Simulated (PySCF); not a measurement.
This PySCF input asks for the NMR shieldings of `CC[Si@H](C[SeH])N[SiH3]`, C$_{3}$H$_{13}$NSeSi$_{2}$; the geometry comes from GFN2-xTB.

```python
import basis_set_exchange as bse
import numpy as np
from pyscf import gto, dft
from pyscf.prop import nmr

atoms = """
C    -2.595167   -0.774195   -0.125303
C    -1.140377   -1.012354   -0.513095
Si    0.046602    0.284914    0.200730
C    -0.360913    2.013111   -0.500243
Se    0.894779    3.382615    0.136010
N     1.666894   -0.061124   -0.285266
Si    2.580887   -1.531112   -0.131614
H    -2.945295    0.180917   -0.510354
H    -3.237878   -1.556407   -0.526040
H    -2.707507   -0.764465    0.956211
H    -1.059111   -1.039970   -1.600624
H    -0.833455   -1.995040   -0.156707
H    -0.098600    0.356553    1.670379
H    -1.361885    2.350504   -0.237980
H    -0.269052    2.045253   -1.585467
H     0.723173    3.101534    1.543865
H     2.230009    0.762732   -0.435465
H     1.775678   -2.605892   -0.707725
H     2.870600   -1.828239    1.275050
H     3.815469   -1.298657   -0.879098
"""
names = dict.fromkeys(["C", "Si", "Se", "N", "H"], "pcSseg-1")
basis = {el: gto.basis.parse(bse.get_basis(n, elements=[el], fmt="nwchem")) for el, n in names.items()}
mol = gto.M(atom=atoms, basis=basis, charge=0, verbose=0)
mf = dft.RKS(mol, xc="PBE0")
mf.grids.level = 2
mf.grids.alignment = dft.numint.BLKSIZE   # the property module wants whole blocks of grid points
mf.conv_tol = 1e-9
mf.kernel()

calc = nmr.RKS(mf)   # GIAO
C = mf.mo_coeff
Co = C[:, mf.mo_occ > 0]
resp = mf.gen_response(singlet=True, hermi=2)
def vind(x):   # induced exchange potential for any number of trial vectors
    d = np.einsum("pi,xij,qj->xpq", C, 2 * x.reshape(-1, C.shape[1], Co.shape[1]), Co, optimize=True)
    return np.einsum("xpq,pi,qj->xij", resp(d - d.transpose(0, 2, 1)), C, Co, optimize=True).ravel()
mo1, _ = nmr.rhf.solve_mo1(calc, with_cphf=vind)
sigma = calc.kernel(mo1)
for i, s in enumerate(sigma):   # ppm
    print("%2d %-2s %9.2f" % (i, mol.atom_pure_symbol(i), np.trace(s) / 3))
```

Task: Give the expected output.

Result: 
```
 0 C     178.74
 1 C     176.64
 2 Si    355.12
 3 C     179.99
 4 Se   1948.17
 5 N     262.40
 6 Si    407.18
 7 H      30.92
 8 H      30.31
 9 H      30.82
10 H      31.09
11 H      30.55
12 H      27.05
13 H      29.61
14 H      30.91
15 H      30.39
16 H      31.03
17 H      27.03
18 H      26.88
19 H      26.99
```

These numbers come from an equivalent density-fitted implementation of the same equations, which agrees with the script to about 0.01 ppm for H and up to a few tenths of a ppm for heavy atoms, so last digits may differ.

Relativistic effects, spin–orbit coupling among them, are left out; they matter for Se and for the light atoms bonded to it.

Size and cost of the density-fitted run: 222 basis functions, 70 s wall time on 1 thread of an Arm Neoverse V1, shared host; peak memory 0.99 GiB.
